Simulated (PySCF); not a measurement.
Two-component Hartree-Fock for Ds(91+) (darmstadtium, charge +91)

Start: [Ar] 3d1; 3d3/2 filled at m_j = +3/2. Calculated with PySCF 2.14 in an even-tempered Gaussian basis (14 s from 43 bohr⁻², ratio 2.8; 13 p from 55 bohr⁻², ratio 2.8; 8 d from 55 bohr⁻², ratio 2.8; 3 f from 170 bohr⁻², ratio 3): generalised Hartree-Fock with the X2C-1e Hamiltonian and a Gaussian nucleus; one run each with spin-orbit coupling (SO) switched off, then screened by Boettger's factors.

```json
{"spinor shell": "1s1/2", "electrons": "2", "ε, spin-free (eV)": "-192053.1", "ε, screened SO (eV)": "-191791.3", "weight of nominal j (screened SO)": "1.000", "rms radius, screened SO (bohr)": "0.0112"}
{"spinor shell": "2s1/2", "electrons": "2", "ε, spin-free (eV)": "-45826.3", "ε, screened SO (eV)": "-45742.9", "weight of nominal j (screened SO)": "1.000", "rms radius, screened SO (bohr)": "0.0456"}
{"spinor shell": "2p1/2", "electrons": "2", "ε, spin-free (eV)": "-37128.4", "ε, screened SO (eV)": "-44750.7", "weight of nominal j (screened SO)": "1.000", "rms radius, screened SO (bohr)": "0.0373"}
{"spinor shell": "2p3/2", "electrons": "4", "ε, spin-free (eV)": "-37128.4", "ε, screened SO (eV)": "-34870.5", "weight of nominal j (screened SO)": "1.000", "rms radius, screened SO (bohr)": "0.0492"}
{"spinor shell": "3s1/2", "electrons": "2", "ε, spin-free (eV)": "-17732.5", "ε, screened SO (eV)": "-17707.5", "weight of nominal j (screened SO)": "1.000", "rms radius, screened SO (bohr)": "0.114"}
{"spinor shell": "3p1/2", "electrons": "2", "ε, spin-free (eV)": "-15267.5", "ε, screened SO (eV)": "-17308.8", "weight of nominal j (screened SO)": "1.000", "rms radius, screened SO (bohr)": "0.107"}
{"spinor shell": "3p3/2", "electrons": "4", "ε, spin-free (eV)": "-15267.5", "ε, screened SO (eV)": "-14631.6", "weight of nominal j (screened SO)": "1.000", "rms radius, screened SO (bohr)": "0.128"}
{"spinor shell": "3d3/2", "electrons": "1", "ε, spin-free (eV)": "-13928.2", "ε, screened SO (eV)": "-14219.4", "weight of nominal j (screened SO)": "1.000", "rms radius, screened SO (bohr)": "0.107"}
```

| quantity | spin-free | screened SO |
| --- | --- | --- |
| E (hartree) | -33309.89774 | -33623.16679 |
| M_J | 3/2 | 3/2 |
| ⟨J²⟩ | 3.750 | 3.750 |
| ⟨L²⟩ | 6.000 | 6.400 |
| ⟨S²⟩ | 0.750 | 1.150 |

Each row is a mean over spinors that exchange with the open shell spreads, by up to 46.993 eV (3p1/2).

Breit and QED terms are absent; they matter most for the inner s and p1/2 levels.

Densities and radii are taken from the X2C orbitals without a picture-change correction, which distorts them close to the nucleus.

Without spin-orbit coupling the j labels of p, d and f shells carry no meaning; the spin-free column gives the mean over the occupied spinors of each nl shell.

Time and hardware: of two timed runs behind this, the shorter took 6.1 s of wall time and the longer 6.9 s, on one thread of Intel Xeon Platinum 8259CL. The hosts were shared, so the times are rough. Work shared with other runs, such as the integrals, isn't counted.
